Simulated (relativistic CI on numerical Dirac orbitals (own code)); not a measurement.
## No²⁷⁺: q coefficients and field-shift factors

Calculated at this level of theory: Dirac-Coulomb-Breit CI, separate exchange-only KLI orbitals for each configuration, derivatives by finite differences, unscaled Slater integrals, QED left out (own radial code, finite nucleus).

Configuration list (outside the closed core [Kr] 4d10 4f14): 5s2 5p6 5d7, 5s2 5p6 5d6 5f, 5s2 5p5 5d8, 5s2 5p4 5d9, 5s2 5p6 5d6 6s, 5s 5p6 5d8, 5s2 5p6 5d5 6s2, 5p6 5d9. Levels of other configurations are missing.

With x = (α/α₀)² − 1 an excitation energy changes as ω = ω₀ + qx; K = 2q/ω₀ is the relative enhancement. Terms are leading LS components, so labels can repeat. The field-shift factor is F = δν/δ⟨r²⟩ for the transition from the lowest level.

Lowest level 5s2 5p6 5d7 4F_9/2.

```tsv
Level	ω₀ (cm⁻¹)	q (cm⁻¹)	F (GHz/fm²)
5s2 5p6 5d7 2P_3/2	24728	333.5	-0.797
5s2 5p6 5d7 2D_5/2	40733	4117	1.94
5s2 5p6 5d7 4F_7/2	154891	165800	33.2
5s2 5p6 5d7 4F_9/2	172861	163000	33.4
5s2 5p6 5d7 4P_3/2	174783	165900	35.2
5s2 5p6 5d7 4P_5/2	180254	167900	35.9
5s2 5p6 5d7 4P_1/2	182880	165600	31.9
5s2 5p6 5d7 2H_11/2	193893	163600	34.9
5s2 5p6 5d7 2F_7/2	205461	167100	36.3
5s2 5p6 5d7 2F_5/2	213534	161700	37
5s2 5p6 5d7 2D_3/2	251860	166200	38.5
5s2 5p6 5d7 4F_5/2	327100	329200	66.4
5s2 5p6 5d7 4P_3/2	334831	331100	66
```

At this charge energies of transitions that change n are usually good to better than 1 %, and those within a shell (Δn = 0) to a few per cent. Terms inside the open d or f shell come out 10 to 20 % too wide with unscaled integrals.

Task: Which transition from the lowest level has the largest |K|?

Result: 5s2 5p6 5d7 4F_7/2 at 154891 cm⁻¹, K = 2.14.
